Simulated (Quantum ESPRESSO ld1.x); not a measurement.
Input (ld1.x (Quantum ESPRESSO 7.5)):

```
 &input
    atom='Pa',
    iswitch=1,
    rel=2,
    dft='REVPBE',
    config='[Ar] 3d6',
    rel_dist='energy',
    verbosity='high',
    lsmall=.true.,
    prefix='ld1',
    max_out_wfc=37,
    file_charge='ld1.rho',
 /
```

Command: `OMP_NUM_THREADS=1 ld1.x < ld1.in > ld1.out`

It prints (banner and zero overlaps left out):

```
     Program LD1 v.7.5 starts

     --------------------------- All-electron run ----------------------------

     dirac relativistic calculation

     atomic number is 91.00
     dft =REVPBE   lsd =0 sic =0 latt =0  beta=0.20 tr2=1.0E-14
     Exchange-correlation= REVPBE
                           (   1   4   4   4   0   0   0)
     mesh =2141 r(mesh) = 100.39782 a.u. xmin = -8.00 dx = 0.00800
     1 Ry =  13.60569312 eV, c = 137.03599908

     n l j   nl                  e(Ry)          e(Ha)          e(eV)
     Spin orbit split results
     1 0 0.5 1S 1( 2.00)   -8649.995180384   -4324.997590192-117689.1799397
     2 0 0.5 2S 1( 2.00)   -1892.416974041    -946.208487020 -25747.6446095
     2 1 0.5 2P 1( 2.00)   -1838.952011483    -919.476005742 -25020.2167362
     2 1 1.5 2P 1( 4.00)   -1569.854953369    -784.927476685 -21358.9647432
     3 0 0.5 3S 1( 2.00)    -707.548246710    -353.774123355  -9626.6843145
     3 1 0.5 3P 1( 2.00)    -685.383141863    -342.691570932  -9325.1126999
     3 1 1.5 3P 1( 4.00)    -617.907534563    -308.953767281  -8407.0602936
     3 2 1.5 3D 1( 4.00)    -586.150133831    -293.075066916  -7974.9788449
     3 2 2.5 3D 1( 2.00)    -571.843380648    -285.921690324  -7780.3255515
     Averaged results
     1 0     1S 1( 2.00)   -8649.995180384   -4324.997590192-117689.1799397
     2 0     2S 1( 2.00)   -1892.416974041    -946.208487020 -25747.6446095
     2 1     2P 1( 6.00)   -1659.553972741    -829.776986370 -22579.3820742
     3 0     3S 1( 2.00)    -707.548246710    -353.774123355  -9626.6843145
     3 1     3P 1( 6.00)    -640.399403663    -320.199701831  -8713.0777624
     3 2     3D 1( 6.00)    -577.566081921    -288.783040961  -7858.1868689

     final scf error:  9.0E-15 reached in  28 iterations

     Etot =  -45426.123501 Ry,  -22713.061751 Ha, -618053.896128 eV

     Ekin =   57077.767972 Ry,   28538.883986 Ha,  776582.595172 eV
     Encl = -107740.465949 Ry,  -53870.232974 Ha,-1465883.716626 eV
     Eh   =    5807.832330 Ry,    2903.916165 Ha,   79019.584392 eV
     Exc  =    -571.257855 Ry,    -285.628927 Ha,   -7772.359066 eV

     normalization and overlap integrals

     s(1S/1S) =  1.000000  <r> =   0.0139  <r2> =    0.0003  r(max) =   0.0083
     LC norm =  0.87551059 + SC norm =  0.12448941 =  1.00000000
     s(2S/2S) =  1.000000  <r> =   0.0572  <r2> =    0.0039  r(max) =   0.0491
     LC norm =  0.97051366 + SC norm =  0.02948634 =  1.00000000
     s(2P/2P) =  1.000000  <r> =   0.0464  <r2> =    0.0027  r(max) =   0.0359
     LC norm =  0.97047406 + SC norm =  0.02952594 =  1.00000000
     s(2P/2P) =  1.000000  <r> =   0.0563  <r2> =    0.0039  r(max) =   0.0439
     LC norm =  0.97485248 + SC norm =  0.02514752 =  1.00000000
     s(3S/3S) =  1.000000  <r> =   0.1443  <r2> =    0.0239  r(max) =   0.1366
     LC norm =  0.98914647 + SC norm =  0.01085353 =  1.00000000
     s(3P/3P) =  1.000000  <r> =   0.1351  <r2> =    0.0213  r(max) =   0.1261
     LC norm =  0.98923279 + SC norm =  0.01076721 =  1.00000000
     s(3P/3P) =  1.000000  <r> =   0.1511  <r2> =    0.0265  r(max) =   0.1422
     LC norm =  0.99042451 + SC norm =  0.00957549 =  1.00000000
     s(3D/3D) =  1.000000  <r> =   0.1293  <r2> =    0.0195  r(max) =   0.1092
     LC norm =  0.99063774 + SC norm =  0.00936226 =  1.00000000
     s(3D/3D) =  1.000000  <r> =   0.1341  <r2> =    0.0208  r(max) =   0.1127
     LC norm =  0.99093480 + SC norm =  0.00906520 =  1.00000000

     LC charge = 23.39528368 + SC charge =  0.60471632 = 24.00000000

     ------------------------ End of All-electron run ------------------------
```

Run on one thread of a shared host, so times are rough (Intel(R) Xeon(R) Processor @ 2.60GHz): 0.4 s of CPU time, 1.5 s wall, 28 iterations on 2141 mesh points.
